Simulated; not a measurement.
The numbers below are computed, except where a source is named.
Ionisation ladder of radon, from Rn to Rn21+. Each ion is in the ground configuration listed by NIST, and IE = E(next ion) - E(this ion). Level of theory: scalar-relativistic Kohn-Sham, PBE, spin-unpolarised, spherical densities, point nucleus (a radial shooting solver on a logarithmic mesh with Libxc functionals).

species           configuration  IE, Delta-SCF (eV)  -e(HOMO) (eV)  HOMO  <r> HOMO (bohr)  IE, NIST (eV)       kind  error (eV)
Rn                         [Rn]              11.750          7.715    6p             2.48         10.749       exp.      +1.002
Rn+                    [Hg] 6p5              20.383         15.946    6p             2.35           19.0     theory      +1.393
Rn2+                   [Hg] 6p4              29.706         24.955    6p             2.25             29  semi-emp.      +0.306
Rn3+                   [Hg] 6p3              39.588         34.580    6p             2.16             37     theory      +2.688
Rn4+                   [Hg] 6p2              49.941         44.716    6p             2.09             53     theory      -2.959
Rn5+                   [Hg] 6p1              60.706         55.287    6p             2.02             64     theory      -3.294
Rn6+                       [Hg]              91.729         85.177    6s             1.68             88     theory      +3.729
Rn7+         [Xe] 4f14 5d10 6s1              105.14         98.419    6s             1.65            102     theory        +3.1
Rn8+             [Xe] 4f14 5d10              156.89         146.65    5d             1.04            154     theory        +2.9
Rn9+              [Xe] 4f14 5d9              177.90         167.38    5d             1.02            174     theory        +4.0
Rn10+             [Xe] 4f14 5d8              199.49         188.70    5d             1.00            195     theory        +4.5
Rn11+             [Xe] 4f14 5d7              221.61         210.57    5d            0.985            218     theory        +3.6
Rn12+             [Xe] 4f14 5d6              244.25         232.97    5d            0.970            240     theory        +4.2
Rn13+             [Xe] 4f14 5d5              267.37         255.86    5d            0.956            264     theory        +3.4
Rn14+             [Xe] 4f14 5d4              290.96         279.23    5d            0.942            293     theory        -2.0
Rn15+             [Xe] 4f14 5d3              314.99         303.06    5d            0.929            317     theory        -2.0
Rn16+             [Xe] 4f14 5d2              339.45         327.33    5d            0.917            342     theory        -2.5
Rn17+             [Xe] 4f14 5d1              364.32         352.00    5d            0.905            367     theory        -2.7
Rn18+                 [Xe] 4f14              486.87         473.14    5p            0.800            488     theory        -1.1
Rn19+    [Kr] 4d10 4f14 5s2 5p5              515.22         501.35    5p            0.793            520     theory        -4.8
Rn20+    [Kr] 4d10 4f14 5s2 5p4              543.85         529.86    5p            0.786            550     theory        -6.1
Rn21+    [Kr] 4d10 4f14 5s2 5p3              572.77         558.65    5p            0.779            580     theory        -7.2

Reference values: NIST Atomic Spectra Database (exp. = measured, semi-emp. = semi-empirical, theory = theoretical value adopted there). Errors are taken from the NIST values before rounding. The ionisation energy per charge of the ion left behind rises most, in proportion, at Rn8+ ([Xe] 4f14 5d10), from 13.142 to 17.432 eV. Spin polarisation and multiplet splitting are left out, so open shells lie too high by an amount that depends on their filling. Spin-orbit splitting is averaged out at the scalar-relativistic level.

Beside tabulated values, note that spin-unpolarised runs miss the spin-polarisation part of the exchange energy of open shells, and scalar-relativistic runs lack spin-orbit coupling.

Run times: 23 timed runs behind this took 0.2 to 0.24 s of wall time each (median 0.21 s), on one thread (processor not recorded).
